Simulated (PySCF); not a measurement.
## Structure from NMR data

An unknown has the formula C$_{4}$H$_{7}$FO$_{4}$Si. Its calculated NMR data are:

¹H NMR (400 MHz, computed): δ 8.02 (m, 1H), 6.17 (m, 1H), 4.99 (s, 3H), 3.77 (m, 1H), 2.85 (m, 1H).

¹³C{¹H} NMR (computed): δ 163.4 (CH), 124.1 (C), 92.7 (CH), 47.8 (CH2).

PySCF 2.14.0 with density-fitted response routines calculation with shieldings: GIAO PBE0/pcSseg-1 and geometry: GFN2-xTB; averaged over atoms made equivalent by symmetry, fast rotation or ring inversion, one conformer, no relativistic terms, in vacuum.

Scale: TMS for ¹H, ¹³C (reference shieldings calculated alike).

What is the structure?

Results:


- The formula gives 2 degrees of unsaturation (1 ring in the answer).
- 4 carbon signals for 4 carbons: no two carbons are equivalent.
- Carbon types of the structure: 1 × C, 2 × CH, 1 × CH2, leaving 3 H on heteroatoms.
- δC 163.4: ester carbonyl carbon; lone-pair donation from the attached heteroatom keeps it upfield of a ketone carbonyl.
- δC 124.1, 92.7: sp3 carbon bearing two oxygens.
- δC 47.8: sp3 CH2 in a ring; a saturated carbon with 2 carbon neighbours and no heteroatom attached.
- δH 8.02: hydrogen on an ester carbonyl carbon.
- δH 6.17: hydrogen on an sp3 carbon bearing two oxygens; its carbon carries O, hence the downfield position.
- δH 4.99: hydrogen on a silicon bonded to O.
- δH 3.77, 2.85: hydrogen on an sp3 CH2 in a ring.

Structure: `O=CO[C@@]1(F)C[C@H](O[SiH3])O1`.

The shifts were computed for this structure.

Splittings by ¹⁹F in the carbon and heteronuclear signals aren't shown, as no couplings were computed. Shifts are as computed. Against solution values, carbons near 30 ppm lie about +3 ppm off and those near 130 ppm about +5 ppm. Of 1309 compounds with measured shifts, 239 miss one by over three times the rms of a fit or turn the order of signals round; such compounds aren't used in these exercises. No couplings were computed; multiplicities are counted from neighbouring protons, with m where these are inequivalent, close in shift, in a saturated or five-membered ring or joined by F or P, and br s for small geminal =CH2 splittings.

Cost: the PBE0/pcSseg-1 NMR shielding run behind this (17 atoms in its input) took 59 s of wall time on one thread of Arm Neoverse V1, with a peak memory of 0.94 GiB. The host was shared with other jobs, which can slow a run.
